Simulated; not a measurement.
One composition, many first guesses: [MoH5]+. Multiplicity 1 throughout.

Calculation: CCSD(T)/def2-TZVP with def2 ECPs, restricted, no frozen orbitals.

```csv
,start,first stationary point,final structure,point group,ΔE (kcal/mol)
A,trigonal bipyramidal,saddle of order 3 (D3h; trigonal bipyramidal; against the end: H–Mo 1.67/1.80 against 1.65/1.66/1.68 Å; sorted bond angles differing by up to 60°),"same bonds, five-coordinate with largest angles of 120° and 120°",Cs,0.0
B,square pyramidal,saddle of order 3 (C4v; five-coordinate with largest angles of 123° and 123°; against the end: sorted bond angles differing by up to 36°),"same bonds, five-coordinate with largest angles of 120° and 120°",Cs,0.0
C,pentagonal planar,minimum,"same bonds, pentagonal planar; against B: H–Mo 1.74 against 1.65/1.66/1.68 Å; sorted bond angles differing by up to 36°",D5h,142.6
```

A symmetric start tends to keep its symmetry and may stop on a saddle point; such points were followed down their imaginary modes. ΔE is the electronic energy of the final structure above the lowest one found. Bonds are judged by distance (1.2 times the sum of covalent radii, 1.32 for bridging hydrogen, 1.5 where pieces are held stiffly; atoms across a flat four-ring of two O, N, S or halogen bridges, and doubly bridged s-block atoms, are not joined). A few starts can't show that the lowest structure is among them.
Frozen orbitals beyond the core potentials: 0.
C: The log notes that the restricted HF determinant, a minimum among restricted ones, is lowered by spin polarisation, as is common in HF with low-lying triplets, stretched bonds or diradicals.
C: No mode is imaginary, but the two non-degenerate modes, one of them the out-of-plane umbrella bend, lie at 1773 and 1914 cm-1. A bend as stiff as an Mo–H stretch is suspect, so the label "minimum" is doubtful.
C: The multiplicity was held at 1; other spin states were not compared, and one may lie lower.
